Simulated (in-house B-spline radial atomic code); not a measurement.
The outermost shell (largest non-relativistic mean radius) with and without relativity; Dirac values are averaged over j. Computed with an all-electron radial atomic-structure program (B-spline basis): non-relativistic Hartree-Fock and Dirac-Hartree-Fock, averages of the configuration (point nuclei without relativity, finite nuclei with it).

For ions that NIST doesn't list, the configuration is carried over from the isoelectronic series.

| ion | configuration | outermost shell | radius non-relativistic (bohr) | radius Dirac (bohr) | radius change (%) | level non-relativistic (eV) | level Dirac (eV) | spin-orbit splitting (eV) |
| --- | --- | --- | --- | --- | --- | --- | --- | --- |
| Be3+ | 1s1 | 1s | 0.375 | 0.37489 | -0.028402 | -217.691 | -217.74 | - |
| Ca3+ | [Ne] 3s2 3p5 | 3p | 1.2128 | 1.2113 | -0.12402 | -67.993 | -68.017 | 0.44444 |
| V3+ | [Ar] 3d2 | 3d | 1.1635 | 1.168 | 0.39192 | -46.080 | -45.83 | 0.072111 |
| Cd3+ | [Kr] 4d9 | 4d | 1.1822 | 1.1904 | 0.69747 | -54.824 | -54.083 | 0.82781 |
| Xe3+ | [Kr] 4d10 5s2 5p3 | 5p | 2.0502 | 2.0259 | -1.1846 | -41.528 | -41.842 | 1.7119 |
| Ho3+ | [Xe] 4f10 | 5p | 1.5113 | 1.4662 | -2.9896 | -59.390 | -61.268 | 5.8103 |
| Tm3+ | [Xe] 4f12 | 5p | 1.4707 | 1.4217 | -3.3331 | -61.007 | -63.227 | 6.5913 |
| At3+ | [Xe] 4f14 5d10 6s2 6p2 | 6p | 2.3519 | 2.2681 | -3.563 | -35.987 | -36.972 | 4.2302 |
| Pu3+ | [Rn] 5f5 | 6p | 1.809 | 1.7065 | -5.6665 | -50.763 | -54.447 | 11.626 |
| Rf3+ | [Rn] 5f14 7s1 | 7s | 3.2751 | 2.7935 | -14.705 | -26.044 | -30.696 | - |
| Cn3+ | [Rn] 5f14 6d7 7s2 | 7s | 2.6764 | 2.1393 | -20.069 | -32.583 | -42.647 | - |
| Og3+ | [Rn] 5f14 6d10 7s2 7p3 | 7p | 2.5089 | 2.3195 | -7.5493 | -34.788 | -37.769 | 13.337 |

Run times: 24 timed runs behind this needed 0.01 to 3.3 s of wall time each (median 0.18 s), on one thread (processor not recorded).
